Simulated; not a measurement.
Computed with an electronic-structure code on PBE0-D4/def2-TZVP structures; ΔE is electronic, products minus reactants. CCSD(T)/CBS adds triple-zeta CCSD(T) − MP2 to the extrapolated MP2 energy (def2 sets, frozen cores). DFT in def2-TZVPP. For Se outer-core shells are correlated without core-valence functions, which leaves a few kJ/mol of doubt a bond. Scalar relativity is left out up to krypton. One conformer a species, not always the lowest.

Reaction (isomerisation): `SC[SiH2][SeH]` → `C[SiH](S)[SeH]`

`SC[SiH2][SeH]`:

```xyz
10

S     1.421   -1.416    0.374
C     0.868    0.172   -0.289
Si   -1.003    0.207   -0.466
Se   -2.088   -0.471    1.415
H     2.717   -1.292    0.041
H     1.276    0.328   -1.292
H     1.194    0.998    0.348
H    -1.394    1.591   -0.842
H    -1.442   -0.752   -1.508
H    -1.548    0.635    2.219
```

`C[SiH](S)[SeH]`:

Z-matrix (Å, degrees):
```
C
Si 1 1.862
H 1 1.092 2 109.9
H 1 1.092 2 110.7 3 -120.1
H 1 1.094 2 110.5 3 119.7
S 2 2.140 1 110.8 3 178.9
Se 2 2.275 1 113.5 3 58.9
H 2 1.486 1 110.6 3 -56.7
H 6 1.346 2 94.5 1 42.2
H 7 1.470 2 92.8 1 60.1
```

| level | ΔE (kJ/mol) |
| --- | --- |
| r2SCAN-D4 | -131.7 |
| PBE0-D4 | -128.1 |
| ωB97X-V | -124.1 |
| PBE | -126.0 |
| CCSD/def2-TZVPP | -124.7 |
| HF/def2-QZVPP | -124.4 |
| MP2/CBS(def2) | -131.1 |
| CCSD/CBS(def2) | -126.5 |

(1) What does CCSD(T)/CBS give? (Best estimate.)

Largest T1 diagnostic among the species: 0.010.

Answers

(1) The program gave: -126.6 kJ/mol. The listed levels differ from it by -5.1, -1.5, 2.5, 0.6, 1.9, 2.2, -4.5, 0.1 kJ/mol.

CCSD(T)/CBS has its own doubt, a few kJ/mol and more with outer-core shells, so smaller differences from it don't rank the levels.

Wall times of runs on species here (10 atoms): PBE0-D4/def2-TZVPP single point (2 runs), 4.2 to 4.3 s each; r2SCAN-D4/def2-TZVPP single point (2 runs), 6.5 s each; wB97X-V/def2-TZVPP single point (2 runs), 10 s each; PBE0-D4/def2-TZVP relaxation (2 runs), 40 to 41 s each; CCSD(T)/def2-TZVPP single point (2 runs), 3 to 3.1 min each; PBE0-D4/def2-TZVP vibrational analysis, 3.1 min. They ran on 4 threads of Arm Neoverse V1 (where recorded). Some hosts were shared, and the program was a development build.
